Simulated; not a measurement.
`BO[SiH](N)[SiH3]` + CH₃NH₂ → `CN[SiH](N)[SiH3]` + `BO`  (ligand exchange at the Si–O bond)

Calculated with an electronic-structure code (gas phase, PBE0-D4/def2-TZVP geometries, no zero-point term in ΔE). CBS: MP2 limit from def2 TZ/QZ plus the TZ coupled-cluster correction, frozen cores. This one scheme is used for every species. DFT in def2-TZVPP. B3LYP here is the variant with VWN-RPA as its local correlation; programs differ in this. Each species was taken in one conformer, which may not be the lowest.

```json
{"level": "PBE-D4", "ΔE (kJ/mol)": "34.1", "difference from CCSD(T)/CBS": "-8.0"}
{"level": "r2SCAN-D4", "ΔE (kJ/mol)": "40.3", "difference from CCSD(T)/CBS": "-1.8"}
{"level": "PBE0-D4", "ΔE (kJ/mol)": "36.8", "difference from CCSD(T)/CBS": "-5.3"}
{"level": "B3LYP-D4", "ΔE (kJ/mol)": "41.3", "difference from CCSD(T)/CBS": "-0.8"}
{"level": "ωB97X-V", "ΔE (kJ/mol)": "42.4", "difference from CCSD(T)/CBS": "0.3"}
{"level": "ωB97M-V", "ΔE (kJ/mol)": "41.8", "difference from CCSD(T)/CBS": "-0.3"}
{"level": "B2PLYP", "ΔE (kJ/mol)": "42.9", "difference from CCSD(T)/CBS": "0.8"}
{"level": "PBE", "ΔE (kJ/mol)": "35.2", "difference from CCSD(T)/CBS": "-6.9"}
{"level": "r2SCAN", "ΔE (kJ/mol)": "40.8", "difference from CCSD(T)/CBS": "-1.3"}
{"level": "PBE0", "ΔE (kJ/mol)": "37.9", "difference from CCSD(T)/CBS": "-4.2"}
{"level": "B3LYP", "ΔE (kJ/mol)": "42.9", "difference from CCSD(T)/CBS": "0.8"}
{"level": "HF/def2-TZVPP", "ΔE (kJ/mol)": "52.5", "difference from CCSD(T)/CBS": "10.4"}
{"level": "MP2/def2-TZVPP", "ΔE (kJ/mol)": "40.4", "difference from CCSD(T)/CBS": "-1.7"}
{"level": "SCS-MP2/def2-TZVPP", "ΔE (kJ/mol)": "43.0", "difference from CCSD(T)/CBS": "0.9"}
{"level": "CCSD/def2-TZVPP", "ΔE (kJ/mol)": "43.1", "difference from CCSD(T)/CBS": "1.0"}
{"level": "CCSD(T)/def2-TZVPP", "ΔE (kJ/mol)": "41.7", "difference from CCSD(T)/CBS": "-0.4"}
{"level": "HF/def2-QZVPP", "ΔE (kJ/mol)": "53.2", "difference from CCSD(T)/CBS": "11.1"}
{"level": "MP2/def2-QZVPP", "ΔE (kJ/mol)": "40.9", "difference from CCSD(T)/CBS": "-1.2"}
{"level": "SCS-MP2/def2-QZVPP", "ΔE (kJ/mol)": "43.3", "difference from CCSD(T)/CBS": "1.2"}
{"level": "HF/CBS(def2)", "ΔE (kJ/mol)": "53.3", "difference from CCSD(T)/CBS": "11.2"}
{"level": "MP2/CBS(def2)", "ΔE (kJ/mol)": "40.7", "difference from CCSD(T)/CBS": "-1.4"}
{"level": "CCSD/CBS(def2)", "ΔE (kJ/mol)": "43.5", "difference from CCSD(T)/CBS": "1.4"}
{"level": "CCSD(T)/CBS", "ΔE (kJ/mol)": "42.1", "difference from CCSD(T)/CBS": "0"}
```

Largest T1 diagnostic among the species: 0.014.

In def2-TZVPP, CCSD(T) changes the Hartree–Fock value by −10.7 kJ/mol (the triples alone add −1.4 kJ/mol) and MP2 changes it by −12.0 kJ/mol.

CCSD(T)/CBS has its own doubt, a few kJ/mol and more with outer-core shells, so smaller differences from it don't rank the levels.

Wall times of runs on species here (5 to 15 atoms): PBE-D4/def2-TZVPP single point (4 runs), 0.75 to 6.5 s each on 2 to 4 threads, plus one NVIDIA H100 GPU for one of the runs; B97M-V/def2-TZVPP single point (2 runs), 2.5 to 3.6 s each on 2 threads; r2SCAN-D4/def2-TZVPP single point (4 runs), 1.5 to 7 s each on 2 to 4 threads, plus one NVIDIA H100 GPU for one of the runs; CCSD(T)/def2-TZVPP single point (4 runs), 2.5 s to 4.7 min each on 2 to 4 threads, plus one NVIDIA H100 GPU for one of the runs; PBE0-D4/def2-TZVP relaxation (4 runs), 3.9 to 37 s each on 2 to 4 threads, plus one NVIDIA H100 GPU for one of the runs; CCSD(T)/def2-QZVPP single point, 37 s on 2 threads. They ran on AMD EPYC 7R13 or Arm Neoverse V1 (where recorded). Some hosts and some GPUs were shared with other jobs. The program was a development build.
